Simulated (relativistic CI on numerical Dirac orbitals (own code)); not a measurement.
Radial parameters of Hs XCVIII

Method of calculation: Dirac-Coulomb-Breit CI, orbitals from a KLI potential per configuration, model QED, unscaled Slater integrals (own radial code, finite nucleus).

Slater integrals F^k, G^k are unscaled and averaged over j, outside the closed core [Ne]; ζ comes from projecting the Hamiltonian with its Breit term on Σ l·s of the shell.

- 3p: ζ(3p) = 1.3489e+07 cm⁻¹; <r>(3p) = 0.1102, <r^2>(3p) = 0.01428 (bohr units).
- 3d: ζ(3d) = 1.5323e+06 cm⁻¹; <r>(3d) = 0.1009, <r^2>(3d) = 0.01175 (bohr units).
- 4p: ζ(4p) = 5.4991e+06 cm⁻¹; <r>(4p) = 0.2096, <r^2>(4p) = 0.05042 (bohr units).

Averages of the first 10 configurations, taken without configuration mixing, which lowers the lowest level and can move excited configurations by several eV; other configurations of the list can lie among them:

```json
{"Configuration": "3s", "Parity": "even", "States": "2", "Average energy above the lowest level (eV)": "0.2"}
{"Configuration": "3p", "Parity": "odd", "States": "6", "Average energy above the lowest level (eV)": "1967.2"}
{"Configuration": "3d", "Parity": "even", "States": "10", "Average energy above the lowest level (eV)": "3386.7"}
{"Configuration": "4s", "Parity": "even", "States": "2", "Average energy above the lowest level (eV)": "8594.7"}
{"Configuration": "4p", "Parity": "odd", "States": "6", "Average energy above the lowest level (eV)": "9394.8"}
{"Configuration": "4d", "Parity": "even", "States": "10", "Average energy above the lowest level (eV)": "9971.6"}
{"Configuration": "4f", "Parity": "odd", "States": "14", "Average energy above the lowest level (eV)": "10157.4"}
{"Configuration": "5s", "Parity": "even", "States": "2", "Average energy above the lowest level (eV)": "12347.5"}
{"Configuration": "5p", "Parity": "odd", "States": "6", "Average energy above the lowest level (eV)": "12745.9"}
{"Configuration": "5d", "Parity": "even", "States": "10", "Average energy above the lowest level (eV)": "13034.5"}
```

Timing: the calculation behind this needed 0.8 s of wall time on one thread (processor not recorded).
